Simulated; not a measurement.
All-electron atom: the ruthenium ion Ru3+ in [Ar] 3d10 4s2 4p5 4d5 5p1 (not the ground configuration). All-electron calculation, Dirac Kohn-Sham, PBE, spin-unpolarised, spherical densities, finite nucleus; open shells fill j = l - 1/2 first; Fermi nuclear charge, rms radius 4.4809 fm. Program: a radial shooting solver on a logarithmic mesh with Libxc functionals.

Unscreened Slater integrals over Kohn-Sham orbitals (hartree). Large and small components are both included. Empty in this configuration: 5p3/2.

| integral | value |
|---|---|
| F0(5p1/2,5p1/2) | 0.32239 |
| F0(5p1/2,4d5/2) | 0.39302 |
| G3(5p1/2,4d5/2) | 0.046333 |
| F0(5p1/2,4d3/2) | 0.39350 |
| G1(5p1/2,4d3/2) | 0.051655 |
| F0(5p1/2,4p3/2) | 0.40502 |
| G2(5p1/2,4p3/2) | 0.028358 |
| F0(5p1/2,5p3/2) | 0.31910 |
| G2(5p1/2,5p3/2) | 0.17353 |
| F0(4d5/2,4d5/2) | 0.65462 |
| F2(4d5/2,4d5/2) | 0.33233 |
| F4(4d5/2,4d5/2) | 0.21920 |
| F0(4d5/2,4d3/2) | 0.65724 |
| F2(4d5/2,4d3/2) | 0.33360 |
| G2(4d5/2,4d3/2) | 0.33346 |
| G4(4d5/2,4d3/2) | 0.21996 |
| F0(4d5/2,4p3/2) | 0.72222 |
| F2(4d5/2,4p3/2) | 0.36196 |
| G1(4d5/2,4p3/2) | 0.45581 |
| G3(4d5/2,4p3/2) | 0.28031 |
| F0(4d5/2,5p3/2) | 0.38628 |
| F2(4d5/2,5p3/2) | 0.12502 |
| G1(4d5/2,5p3/2) | 0.048400 |
| G3(4d5/2,5p3/2) | 0.043211 |
| F0(4d3/2,4d3/2) | 0.65989 |
| F2(4d3/2,4d3/2) | 0.33493 |
| F0(4d3/2,4p3/2) | 0.72581 |
| F2(4d3/2,4p3/2) | 0.36461 |
| G1(4d3/2,4p3/2) | 0.46001 |
| G3(4d3/2,4p3/2) | 0.28297 |
| F0(4d3/2,5p3/2) | 0.38674 |
| F2(4d3/2,5p3/2) | 0.12416 |
| G1(4d3/2,5p3/2) | 0.047286 |
| G3(4d3/2,5p3/2) | 0.042454 |
| F0(4p3/2,4p3/2) | 0.81680 |
| F2(4p3/2,4p3/2) | 0.43064 |
| F0(4p3/2,5p3/2) | 0.39783 |
| F2(4p3/2,5p3/2) | 0.10198 |
| G0(4p3/2,5p3/2) | 0.021457 |
| G2(4p3/2,5p3/2) | 0.027940 |
| F0(5p3/2,5p3/2) | 0.31596 |
| F2(5p3/2,5p3/2) | 0.17217 |

Run time: the calculation behind this took 0.13 s of wall time on one thread (processor not recorded).
